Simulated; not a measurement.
A set of 12 reactions (ligand exchange), with CCSD(T)/CBS values in kJ/mol:

| reaction | ΔE |
| --- | --- |
| `BOCC` + `C#C[SiH2]O` → `BO[SiH2]C#C` + `CCO` | 15.6 |
| `CC(C)N[Si](Cl)(Cl)Cl` + `S[SiH2]Cl` → `Cl[SiH2]S[Si](Cl)(Cl)Cl` + `CC(C)N` | 14.4 |
| `[SeH][SnH3]` + `N[SiH](O)F` → `N[SiH](F)[O][SnH3]` + H₂Se | 38.0 |
| `BN(C)[SiH2][SiH3]` + `[SiH3][NH][GeH3]` → `[SiH3][N]([SiH3])[GeH3]` + `BN(C)[SiH3]` | -60.0 |
| `[SiH3]OC[TeH]` + `OBOCF` → `FCOBO[SiH3]` + `OC[TeH]` | -1.1 |
| `[NH2][In]([SH])[O][SiH3]` + `BN[SiH2]F` → `BN([SiH3])[SiH2]F` + `[NH2][In]([OH])[SH]` | 68.1 |
| `B[Si](C)(F)S` + `[NH2][Al]([F])[SH]` → `B[NH][Al]([F])[SH]` + `C[SiH](F)S` | -141.2 |
| `OB([SiH3])O[SiH3]` + `[CH3][AlH][SH]` → `[CH3][AlH][S][SiH3]` + `OB(O)[SiH3]` | 38.2 |
| `[NH2][In]([SH])[O][SiH3]` + `OB(O)[SiH3]` → `OB([SiH3])O[SiH3]` + `[NH2][In]([OH])[SH]` | 8.1 |
| `[SiH3][SiH2]Br` + `O[SiH2]S` → `[SiH3][SiH2]O[SiH2]S` + HBr | -3.9 |
| `[AlH2][CH2][SiH3]` + `N[SiH2]S` → `N[SiH2][S][AlH2]` + `C[SiH3]` | -122.0 |
| `[AlH2][O][SiH3]` + `CC(=O)O` → `CC(=O)O[SiH3]` + `[OH][AlH2]` | 26.5 |

Gas-phase electronic energies from the program, PBE0-D4/def2-TZVP geometries. CBS: MP2 limit from def2 TZ/QZ plus the TZ coupled-cluster correction, frozen cores. This one scheme is used for every species. Functionals use def2-TZVPP. B3LYP here is the variant with VWN-RPA as its local correlation; programs differ in this. Elements past krypton have def2 core potentials. For Br, Ge, In, Se, Sn, Te outer-core shells are correlated without core-valence functions, which leaves a few kJ/mol of doubt a bond. Scalar relativity is left out up to krypton. One conformer a species, not always the lowest. Close contacts that the SMILES don't draw, and that count in the energies: S···B 2.10 Å in `B[Si](C)(F)S`; H···Al 2.02 Å in `B[NH][Al]([F])[SH]`.

Q: Give the mean, mean absolute and largest difference (level minus CCSD(T)/CBS, kJ/mol) for: PBE-D4, r2SCAN-D4, PBE0-D4, B3LYP-D4, ωB97M-V, B2PLYP, r2SCAN, B3LYP, MP2/def2-TZVPP, SCS-MP2/def2-TZVPP, MP2/def2-QZVPP, SCS-MP2/def2-QZVPP, HF/CBS(def2), CCSD/CBS(def2). (Best estimate.)

A: Computed: 
```json
{"level": "PBE-D4", "mean": "2.9", "mean absolute": "8.9", "largest": "29.1"}
{"level": "r2SCAN-D4", "mean": "1.7", "mean absolute": "3.1", "largest": "12.5"}
{"level": "PBE0-D4", "mean": "2.6", "mean absolute": "6.1", "largest": "17.8"}
{"level": "B3LYP-D4", "mean": "0.6", "mean absolute": "2.6", "largest": "-7.5"}
{"level": "ωB97M-V", "mean": "0.6", "mean absolute": "1.0", "largest": "2.7"}
{"level": "B2PLYP", "mean": "1.7", "mean absolute": "1.9", "largest": "5.6"}
{"level": "r2SCAN", "mean": "2.2", "mean absolute": "3.5", "largest": "12.3"}
{"level": "B3LYP", "mean": "3.6", "mean absolute": "4.3", "largest": "8.8"}
{"level": "MP2/def2-TZVPP", "mean": "-0.5", "mean absolute": "1.7", "largest": "-8.8"}
{"level": "SCS-MP2/def2-TZVPP", "mean": "-0.7", "mean absolute": "3.4", "largest": "-10.0"}
{"level": "MP2/def2-QZVPP", "mean": "-0.8", "mean absolute": "2.3", "largest": "-9.5"}
{"level": "SCS-MP2/def2-QZVPP", "mean": "-0.9", "mean absolute": "2.9", "largest": "-10.4"}
{"level": "HF/CBS(def2)", "mean": "0.5", "mean absolute": "12.7", "largest": "-39.9"}
{"level": "CCSD/CBS(def2)", "mean": "0.4", "mean absolute": "2.0", "largest": "-5.3"}
```

The largest T1 diagnostic in the set is 0.015, for `[NH2][In]([OH])[SH]` (customary mark 0.02).

CCSD(T)/CBS is a level of theory with its own doubt, and the functionals carry their triple-zeta basis error, so these figures describe this set and don't rank the functionals.

Wall-clock times of runs on species here (2 to 16 atoms): PBE-D4/def2-TZVPP single point (44 runs), 0.55 to 10 s each on 2 to 4 threads, plus one NVIDIA H100 GPU for 2 of the runs; B3LYP-D4/def2-TZVPP single point (44 runs), 0.55 to 21 s each on 2 to 4 threads, plus one NVIDIA H100 GPU for 2 of the runs; B97M-V/def2-TZVPP single point (36 runs), 1.4 to 28 s each on 2 to 4 threads, plus one NVIDIA H100 GPU for one of the runs; CCSD(T)/def2-QZVPP single point (5 runs), 6.5 to 30 s each on 2 threads, plus one NVIDIA H100 GPU for 2 of the runs; PBE0-D4/def2-TZVP relaxation (44 runs), 2.5 s to 3.4 min each on 2 to 4 threads, plus one NVIDIA H100 GPU for 4 of the runs; PBE0-D4/def2-TZVP vibrational analysis (35 runs), 3.5 s to 4.5 min each on 2 to 4 threads, plus one NVIDIA H100 GPU for one of the runs. They ran on various AMD EPYC, Arm Neoverse and Intel Xeon processors (where recorded). Some hosts and some GPUs were shared, and the program was a development build.
